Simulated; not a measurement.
Complexes of Cu with 10 d electrons: PBE-D4/def2-TZVP single points on relaxed structures, gas phase. Binding counts from free atoms in the multiplicity of their measured ground term, without zero-point energy. Names give formal oxidation states. The structures are stationary points that may keep the symmetry of their start. Remarks come from the PBE and PBE0 runs and from stability tests at other levels; not every state was tested. HOMO above LUMO (over both spins in singlets and doublets, within one spin in higher multiplets; at PBE or PBE0), or a gap under 0.15 eV within one spin, warns that the state may not be the lowest or that an electron is smeared out.

```csv
species,atoms,state,geometry,HOMO (eV),LUMO (eV),gap (eV),vertical IE (eV),vertical triplet (eV),binding per atom (eV),point group (within 0.1 Å),remarks
Cu(CNMe)(SH) (C2H4CuNS),9,singlet,r2SCAN-D4/def2-SVP,-4.65,-2.08,2.57,7.75,3.73,3.96,–,–
Cu(C2H4)F (C2H4CuF),8,singlet,B3LYP-D4/def2-SVP,-5.99,-2.82,3.17,9.92,3.78,3.90,C2v,–
Cu(C2H4)(SH) (C2H5CuS),9,singlet,PBE0-D4/def2-SVP,-5.21,-2.62,2.58,8.31,3.31,3.71,Cs,–
Cu(CO)Me (C2H3CuO),7,singlet,PBE-D4/def2-SVP,-5.67,-3.19,2.47,8.90,3.41,4.18,–,–
Cu(NH3)(NH2) (CuN2H5),8,singlet,r2SCAN-D4/def2-TZVP,-3.64,-1.20,2.44,7.14,3.25,3.19,–,–
Cu(amdMe)(C3H6) (C7H15CuN2),25,singlet,PBE-D4/def2-SVP,-4.02,-1.27,2.75,6.68,3.27,4.20,–,"restricted SCF unstable in HF, gap within one spin near zero at PBE or PBE0 (triplet)"
Cu(THT)(SH) (C4H9CuS2),16,singlet,B3LYP-D4/def2-SVP,-4.41,-1.49,2.92,7.48,3.86,3.94,–,–
Cu(IH)(OH) (C3H5CuN2O),12,singlet,r2SCAN-D4/def2-SVP,-4.15,-1.22,2.93,7.32,3.64,4.42,Cs,–
Cu(acac)(CNMe) (C7H10CuNO2),21,singlet,r2SCAN-D4/def2-SVP,-4.48,-1.52,2.96,7.07,3.05,4.61,–,gap within one spin near zero at PBE or PBE0 (triplet)
Cu(pzH)F (C3H4CuFN2),11,singlet,PBE-D4/def2-SVP,-4.99,-2.05,2.94,8.46,3.82,4.48,Cs,–
```

The gap (eV) runs from 2.44 (Cu(NH3)(NH2)) to 3.17 (Cu(C2H4)F). The vertical IE (eV) runs from 6.68 (Cu(amdMe)(C3H6)) to 9.92 (Cu(C2H4)F). The vertical triplet (eV) runs from 3.05 (Cu(acac)(CNMe)) to 3.86 (Cu(THT)(SH)).

Cost: 51 of the runs behind this (inputs of 7 to 25 atoms) needed 1 to 37 s of wall time each (median 6 s), on 2 to 4 threads of various AMD EPYC, Arm Neoverse and Intel Xeon processors, plus one NVIDIA H100 GPU for 5 of the runs. For example: PBE0-D4/def2-TZVP single point (10 runs, 7 to 25 atoms), 1.2 to 13 s each on 2 to 4 threads, plus one NVIDIA H100 GPU for one of the runs; B3LYP-D4/def2-SVP relaxation (2 runs, 8 to 16 atoms), 23 to 26 s each on 2 to 4 threads. This isn't a like-for-like benchmark. The hosts and some GPUs were shared with other jobs. The program was a development build.
